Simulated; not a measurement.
Start from `C[O][GeH2][CH3]` and change one atom or group to get `C[O][GeH]([CH3])[SeH]`.

PBE0-D4/def2-TZVP geometries, multiplicity 1. Each molecule was computed in one conformer, which needn't be the lowest.

Scalar relativity is left out up to krypton.

```csv
property,`C[O][GeH2][CH3]`
LUMO energy (PBE/def2-TZVPP) / eV,-0.14
HOMO–LUMO gap (ωB97M-V/def2-TZVPP) / eV,12.39
size of the dipole moment (PBE/def2-TZVPP) / D,0.78
HOMO energy (PBE/def2-TZVPP) / eV,-6.02
HOMO–LUMO gap (PBE0/def2-TZVPP) / eV,8.31
LUMO energy (PBE0/def2-TZVPP) / eV,0.73
```

(1) Give the same properties after the change, and the shifts. (Best estimate.)

## Answers

(1) Computed: 
```
                                      property  `C[O][GeH]([CH3])[SeH]`  shift
             LUMO energy (PBE/def2-TZVPP) / eV                    -0.82  -0.68
       HOMO–LUMO gap (ωB97M-V/def2-TZVPP) / eV                    11.16  -1.23
size of the dipole moment (PBE/def2-TZVPP) / D                     2.04   1.26
             HOMO energy (PBE/def2-TZVPP) / eV                    -5.87   0.15
          HOMO–LUMO gap (PBE0/def2-TZVPP) / eV                     7.12  -1.19
            LUMO energy (PBE0/def2-TZVPP) / eV                     0.07  -0.66
```

With PBE0 the HOMO rises by 0.53 eV and the LUMO falls by 0.66 eV, so the gap narrows by about 1.19 eV. PBE moves the HOMO by 0.15 eV and ωB97M-V by 0.74 eV. Dipoles are sizes alone; their direction can turn.

Spin–orbit coupling is left out; it splits and shifts lone-pair levels of the heavy atoms by tenths of an eV.

Positive LUMOs are unbound, so they and the gaps depend on the basis.

Wall times of runs on species here (12 to 13 atoms): B97M-V/def2-TZVPP single point, 4.4 s on 4 threads; PBE0-D4/def2-TZVPP single point (2 runs), 1.9 to 15 s each on 2 to 4 threads, plus one NVIDIA H100 GPU for one of the runs; PBE0-D4/def2-TZVP relaxation (2 runs), 12 to 52 s each on 2 to 4 threads, plus one NVIDIA H100 GPU for one of the runs; PBE0-D4/def2-TZVP vibrational analysis, 90 s on 4 threads. They ran on AMD EPYC 7R13 or Intel Xeon 6975P-C. The hosts and some GPUs were shared with other jobs. The program was a development build.
